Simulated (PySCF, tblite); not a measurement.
Compound: C4H9NO2Si.
SMILES: `C[C@H]1O[SiH2]CNC1=O`

Jobs on this species (17 atoms, 70 electrons) with PySCF (density fitting) and tblite. Hardware of each: an Arm Neoverse V1 with one thread, no GPU (shared host). Other jobs ran on the host; a repeat could differ by tens of per cent or more.

Question: Rank these jobs by wall time, shortest first.
B. PBE0/pcSseg-1; shieldings, ring-centre shieldings, charges and field gradients; 188 basis functions
C. wB97X-D/def2-SVPD; 8 singlets by full TDDFT, 3 Tamm–Dancoff triplets, polarisability; 242 basis functions

Answer: B (33 s), C (75 s).

All jobs:

```csv
level and settings,work,basis functions,SCF cycles,wall time
PBE0/pcSseg-1,"shieldings, ring-centre shieldings, charges and field gradients",188,14,33 s
wB97X-D/def2-SVPD,"8 singlets by full TDDFT, 3 Tamm–Dancoff triplets, polarisability",242,14,75 s
```
